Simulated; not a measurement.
PBE against PBE0 for OW. Each level is taken at its own relaxed geometries (where no basis is named, def2-TZVP with def2 ECPs; DFT functionals carry a dispersion term only where D3 is named).

The structure compared is the lowest at PBE0 among those that both levels reach and that pass the checks made (modes over 15 cm⁻¹, clear bonding, no singlet with degenerate open orbitals and, where defined, T1 under 0.022 for singlets or 0.03 for open shells and <S²> within 0.1 of the pure value). Its geometry at PBE0:

```xyz
2

W      0.0539    -0.0123    -0.8230
O     -0.0539     0.0123     0.8230
```
Charge 0, spin multiplicity 3.

| quantity | PBE | B3LYP (VWN5) | PBE0 | PBE − PBE0 |
|---|---|---|---|---|
| quintet above triplet (kcal/mol) | 14.6 | 19.2 | 10.9 | +3.7 |
| mean O–W bond of the triplet (Å) | 1.666 | 1.661 | 1.650 | +0.016 |
| highest mode of the triplet (cm⁻¹) | 1071 | 1093 | 1118 | -48 |

Energy differences are electronic, without zero-point terms. Open shells are unrestricted. Multiplicity 1 is left out (<S²> = 1.001 at PBE0). The multiplicity alone is fixed; the levels may sit in different spatial states. CCSD(T) was run as well, but none of its ends passes the checks.

PBE0 is itself an approximate functional, so these are differences between two approximations. Differences are taken before rounding.
Like structures have the same bonds, angles within 12° and torsions within 30°; open shells and d-metal species must also agree within 0.045 Å and 12 % in the top mode, and such a diatomic may not be both longer by over 0.015 Å and stiffer by over 3 % at one level, to screen out the grossest mismatches of electronic state.
Spin–orbit coupling is left out, which matters for heavy atoms.
Bonds are judged by distance (1.2 times the sum of covalent radii, 1.32 for bridging hydrogen, 1.5 where pieces are held stiffly; atoms across a flat four-ring of two O, N, S or halogen bridges, and doubly bridged s-block atoms, are not joined).
